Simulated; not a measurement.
Compare A (`BN=C=O`) with its isomer B (`OC1=NB1`).

Calculated with an electronic-structure code (gas phase, PBE0-D4/def2-TZVP geometries, no zero-point term in ΔE). CBS: MP2 limit from def2 TZ/QZ plus the TZ coupled-cluster correction, frozen cores. DFT in def2-TZVPP. B3LYP here is the variant with VWN-RPA as its local correlation; programs differ in this. One conformer a species, not always the lowest.

Task: Which isomer does CCSD(T)/CBS put lower? Give the gap. (Best estimate.)

Result: Computed: A, by 140.2 kJ/mol.

Task: Give E(B) − E(A) in kJ/mol with PBE-D4, LDA (SPW92), B2PLYP, HF/def2-TZVPP, B3LYP-D4, CCSD(T)/def2-TZVPP, ωB97M-V. (An estimate is asked.)

Result: the program gave: PBE-D4 151.4, LDA (SPW92) 135.3, B2PLYP 162.2, HF/def2-TZVPP 163.7, B3LYP-D4 164.3, CCSD(T)/def2-TZVPP 145.5, ωB97M-V 136.1. None reverses the order clearly.

Task: Does the order hold for the free energy at 298.15 K (harmonic terms from PBE0-D4)? (Best estimate.)

Result: Computed: Yes: G(B) − G(A) = +150.5 kJ/mol, for one conformer each.

Largest T1 diagnostic: 0.017.

From BLYP to BHLYP (50 % exact exchange), in def2-TZVPP and without D4, E(B) − E(A) moves by −18.8 kJ/mol. In def2-TZVPP, CCSD(T) changes the Hartree–Fock value by −18.3 kJ/mol (the triples alone add +1.9 kJ/mol) and MP2 changes it by −11.7 kJ/mol.

Wall-clock times of runs on species here (6 atoms): PBE0-D4/def2-TZVPP single point (2 runs), 1.2 to 1.3 s each; PBE0-D4/def2-TZVP vibrational analysis (2 runs), 36 to 49 s each. They ran on 2 threads of AMD EPYC 7R13 or Arm Neoverse V2. The hosts were shared, so the times are rough. The program was a development build.
